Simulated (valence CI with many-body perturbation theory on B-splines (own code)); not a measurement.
Results of a calculation; reference values are marked as such.
Ds⁷⁰⁺: magnetic and hyperfine properties of the levels

Method: relativistic CI+MBPT: four valence electrons over a frozen Dirac-Fock core [Kr], radial functions for each j: 9 s, 9 p, 10 d, 8 f, 5 g, 3 h, 1 i, with the one-electron correlation potential Σ1 (screened to all orders), the two-electron term Σ2, the three-electron term Σ3, Breit, model QED; selected single and double excitations, second order for the rest (own B-spline code, finite nucleus).

The last digits are not significant, and no measured levels were compared; by estimate large intervals hold to a few tenths of a per cent, small ones and those within an open d or f shell to about a per cent. The list stops below the first excitations out of the core. Only levels of the ground parity were solved; by the run's estimate the other parity begins above the list, which can be wrong where configurations are misplaced.

A/g_I is the dipole constant over the nuclear g factor μ/I (μ in nuclear magnetons, uniformly magnetised nucleus), B/Q the quadrupole constant per barn. Both hold the static response of the core; the bare values leave it out. Large factors of s and p1/2 electrons are usually good to 5 to 10 %; those of open d and f shells near neutrality can be off by tens of per cent, and small factors of p3/2, d and f electrons come from cancelling terms and can be off by a factor of two or in sign, in half-filled shells by more. B is blank for J = 1/2, where it vanishes, and for nearly pure S terms. Energies count from the lowest level. Levels with J = 0 are left out.

Levels are named by their leading jj configuration (3d3/2^4 stands for four electrons in 3d with j = 3/2), which in mixed levels can hold well under half, so a name can repeat and another be missing.

```json
{"Level": "(4d3/2^3 4d5/2) J=1", "E (eV)": "138.50", "g": "1.490", "A/g_I (MHz)": "-22900", "A/g_I bare": "-17300", "B/Q (MHz/b)": "21500", "B/Q bare": "20300"}
{"Level": "(4d3/2^3 4d5/2) J=4", "E (eV)": "146.99", "g": "1.043", "A/g_I (MHz)": "82900", "A/g_I bare": "84300", "B/Q (MHz/b)": "-7370", "B/Q bare": "-9040"}
{"Level": "(4d3/2^3 4d5/2) J=2", "E (eV)": "149.84", "g": "1.160", "A/g_I (MHz)": "55200", "A/g_I bare": "57700", "B/Q (MHz/b)": "111000", "B/Q bare": "107000"}
{"Level": "(4d3/2^3 4d5/2) J=3", "E (eV)": "151.70", "g": "1.080", "A/g_I (MHz)": "74800", "A/g_I bare": "76600", "B/Q (MHz/b)": "85900", "B/Q bare": "82400"}
```

Cost: the calculation behind this took 3 min of wall time on one thread of AMD EPYC 7571. The host was shared with other jobs, which can slow a run.
